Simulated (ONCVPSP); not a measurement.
## Am, ONCV: configuration errors across variants

```json
{
 "Element": "Am",
 "Generator": "ONCVPSP 4.0.1",
 "Type": "optimised norm-conserving Vanderbilt (ONCV)",
 "Functional": "PBE",
 "Relativity": "non-relativistic",
 "Frozen core": "[Xe] 4f14 5d10",
 "Valence charge": "17",
 "Reference configuration": "5f7 6s2 6p6 6d1 7s1",
 "Partial waves": "6s+7s: rc 3.05 bohr, ncon 4, nbas 7, qcut 3.5 1/bohr, 2 projectors; 6p: rc 2.60 bohr, ncon 3, nbas 8, qcut 4.2 1/bohr, 3 projectors, debl 3.9 Ha; 6d: rc 3.30 bohr, ncon 3, nbas 7, qcut 4.8 1/bohr, 3 projectors, debl 1.9 Ha; 5f: rc 1.05 bohr, ncon 4, nbas 8, qcut 10.7 1/bohr, 2 projectors, debl 3.6 Ha",
 "Local potential": "polynomial inside 0.85 bohr (lpopt 5, dvloc0 0 Ha)",
 "Core correction": "polynomial model core, fcfact 0.7"
}
```

All-electron excitation energies from the reference (eV): (1) 5f7 6s2 6p6 6d0 7s2 -0.836; (2) 5f7 6s2 6p6 6d0 7s1 4.537; (3) 5f7 6s2 6p6 6d0 7s0 14.538; (4) 5f7 6s2 6p6 6d1 7s0 4.575.

2 further variants failed, have other tests or too few solved ones, and are left out.

A true bound ghost makes a file unfit for plane-wave use even where its test errors are small: the radial tests pick states by their node count and pass the ghost by.

Errors AE − PS in meV (a dash: test not solved or not reliable):

```json
{"change": "base", "(1)": "-4.1", "(2)": "-2.3", "(3)": "+1.6", "(4)": "-0.6", "bound ghosts": "s, p, d", "GHOST(+) flags above zero": "p"}
{"change": "f: qcut 9.2", "(1)": "-4.1", "(2)": "-2.3", "(3)": "+1.6", "(4)": "-0.6", "bound ghosts": "s, p, d", "GHOST(+) flags above zero": "p, f"}
{"change": "f: qcut 10.2", "(1)": "-4.1", "(2)": "-2.3", "(3)": "+1.6", "(4)": "-0.6", "bound ghosts": "s, p, d, f", "GHOST(+) flags above zero": "p, f"}
{"change": "f: qcut 11.9", "(1)": "-4.1", "(2)": "-2.3", "(3)": "+1.6", "(4)": "-0.6", "bound ghosts": "s, p, d", "GHOST(+) flags above zero": "p"}
{"change": "f: qcut 13.3", "(1)": "-4.1", "(2)": "-2.3", "(3)": "+1.6", "(4)": "-0.6", "bound ghosts": "s, p, d", "GHOST(+) flags above zero": "p"}
{"change": "f: qcut 15.6", "(1)": "-4.1", "(2)": "-2.3", "(3)": "+1.6", "(4)": "-0.6", "bound ghosts": "s, p, d", "GHOST(+) flags above zero": "p"}
```

(1) Give the same row for: f: qcut 14.7.

## Answers

(1) -4.1, -2.3, +1.6, -0.6; bound ghosts: s, p, d; GHOST(+) flags above zero: p.

Cost: 7 timed runs behind this took 9.7 to 9.8 s of wall time each (median 9.7 s), on one thread (processor not recorded).
